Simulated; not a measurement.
`N[CH2][ZnH]` + `OC(F)F` → `FC(F)[O][ZnH]` + CH₃NH₂ at 600 K and 1 bar (ligand exchange at a Zn–C bond).

Computed with an electronic-structure code on PBE0-D4/def2-TZVP structures; ΔE is electronic, products minus reactants. CCSD(T)/CBS adds triple-zeta CCSD(T) − MP2 to the extrapolated MP2 energy (def2 sets, frozen cores). Scalar relativity is left out up to krypton. Each species was taken in one conformer, which may not be the lowest.

```csv
species,CCSD(T)/CBS energy (Eh),H − E (kJ/mol),S (J/(mol·K))
`N[CH2][ZnH]`,-1874.10358,200.9,360.6
`OC(F)F`,-314.01610,133.8,325.1
`FC(F)[O][ZnH]`,-2092.41029,135.7,412.7
CH₃NH₂,-95.75281,199.3,283.8
```

H − E and S are ideal-gas, rigid-rotor, harmonic terms from PBE0-D4/def2-TZVP, for one conformer and one mirror image of each species. 1 Eh = 2625.50 kJ/mol, R = 8.31446 J/(mol·K).

**Question.** By hand: ΔE, ΔH, ΔS and ΔG.

**Answer.** ΔE = (-2092.41029) + (-95.75281) − (-1874.10358) − (-314.01610) = -0.04342 Eh = -114.0 kJ/mol. Δ(H − E) = 135.7 + 199.3 − 200.9 − 133.8 = 0.3, so ΔH = -113.7 kJ/mol. ΔS = 412.7 + 283.8 − 360.6 − 325.1 = 10.8 J/(mol·K). ΔG = -113.7 − 600 × (10.8)/1000 = -120.2 kJ/mol.

**Question.** By hand: the equilibrium constant, and the temperature at which ΔG would vanish if ΔH and ΔS stayed fixed.

**Answer.** log₁₀ K = −ΔG/(RT ln 10) = 10.5. ΔH and −TΔS have one sign here, so there is no such temperature.

The number of gas molecules stays the same, so ΔS is small and ΔH decides. A doubt of 5 kJ/mol in ΔE shifts log₁₀ K by 0.4 here. Other conformers and mirror images would add mixing entropy, several J/(mol·K) or more a flexible species. Modes under 60 cm⁻¹, often nearly free rotors, make the harmonic entropy too high. These are equilibria of isolated gas molecules and say nothing of rates. Largest T1 diagnostic: 0.015 (customary marks: 0.02 for closed shells, 0.045 for open ones).

ΔS is within the doubt of such terms, so its sign, and with it that verdict, could turn.

Wall-clock times of runs on species here (6 to 8 atoms): PBE0-D4/def2-TZVP relaxation (4 runs), 4.4 to 49 s each; PBE0-D4/def2-TZVP vibrational analysis (4 runs), 25 s to 2.5 min each. They ran on 2 to 4 threads of Arm Neoverse N1 or Arm Neoverse V2 (where recorded). Some hosts were shared with other jobs. The program was a development build.
